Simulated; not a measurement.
input.yaml

```yaml
crystal:
  periodic: [false, false, false]
  atoms:
    - { symbol: Al, position_ang: [0.0, 0.0, 0.0] }
    - { symbol: O, position_ang: [0.0, 0.0, 2.13] }
    - { symbol: H, position_ang: [-0.9095, -0.2814, 2.4671] }
    - { symbol: H, position_ang: [1.351, 0.0, -0.78] }
    - { symbol: Cl, position_ang: [-1.9312, 0.0, -1.115] }
    - { symbol: F, position_ang: [0.0892, 1.8864, 0.6275] }
    - { symbol: H, position_ang: [0.0593, 1.2535, 1.7062] }
basis:
  gaussian: { orbitals: def2-SVP }
hamiltonian:
  xc: { name: BHLYP }
relax:
  f_tol: 0.15
  max_steps: 25
  restrain:
    - { distance: [0, 5], at: 2.89, k: 30.0 }
    - { distance: [6, 1], at: 2.21, k: 30.0 }
    - { distance: [0, 1], at: 1.78, k: 30.0 }
    - { distance: [6, 5], at: 0.92, k: 30.0 }
```

Run as:

```bash
$ dft run input.yaml --threads 1 --pin off --max-ram 2048MiB --backend cpu --events-out ev --progress --plain --runs-dir out
```

Hardware: 1 thread of Arm Neoverse V1 (shared host).

Roughly how long does this run take, and how much memory?

36 s, with a peak of 0.15 GiB, for 10 ionic steps.
